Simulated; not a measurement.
Reaction (substitution at a C–O bond): `CO[SiH](F)S[SiH2]Cl` + `C[NH][SnH2][OH]` → `C[N](C)[SnH2][OH]` + `O[SiH](F)S[SiH2]Cl`

Calculated with an electronic-structure code (gas phase, PBE0-D4/def2-TZVP geometries, no zero-point term in ΔE). CCSD(T)/CBS adds triple-zeta CCSD(T) − MP2 to the extrapolated MP2 energy (def2 sets, frozen cores). Functionals use def2-TZVPP. B3LYP here is the variant with VWN-RPA as its local correlation; programs differ in this. Elements past krypton have def2 core potentials. For Sn outer-core shells are correlated without core-valence functions, which leaves a few kJ/mol of doubt a bond. One conformer a species, not always the lowest.

CCSD(T)/CBS gives -6.8 kcal/mol.

Q: Another level gave -6.2 kcal/mol. Which?
A. r2SCAN-D4/def2-TZVPP
B. MP2/def2-TZVPP
C. B3LYP/def2-TZVPP
D. HF/def2-TZVPP

A: A. r2SCAN-D4 -6.2, B3LYP -4.3, HF/def2-TZVPP -3.0, MP2/def2-TZVPP -7.6 kcal/mol.

Largest T1 diagnostic among the species: 0.013.

The D4 term adds −1.1 kcal/mol with B3LYP and −0.5 kcal/mol with PBE0; it sums over pairs of atoms, weighted by their polarisabilities, and B3LYP, whose exchange is more repulsive, gets the larger term. In def2-TZVPP, CCSD(T) changes the Hartree–Fock value by −3.4 kcal/mol (the triples alone add −0.4 kcal/mol) and MP2 changes it by −4.5 kcal/mol.

CCSD(T)/CBS has its own doubt, a few kJ/mol and more with outer-core shells, so smaller differences from it don't rank the levels.

Wall times of runs on species here (10 to 14 atoms): PBE0-D4/def2-TZVPP single point (4 runs), 1.8 to 8.5 s each on 2 to 4 threads, plus one NVIDIA H100 GPU for 3 of the runs; PBE0-D4/def2-TZVP relaxation (4 runs), 16 s to 2.8 min each on 2 to 4 threads, plus one NVIDIA H100 GPU for 3 of the runs. They ran on AMD EPYC 7R13 or Arm Neoverse V1. The hosts and some GPUs were shared with other jobs. The program was a development build.
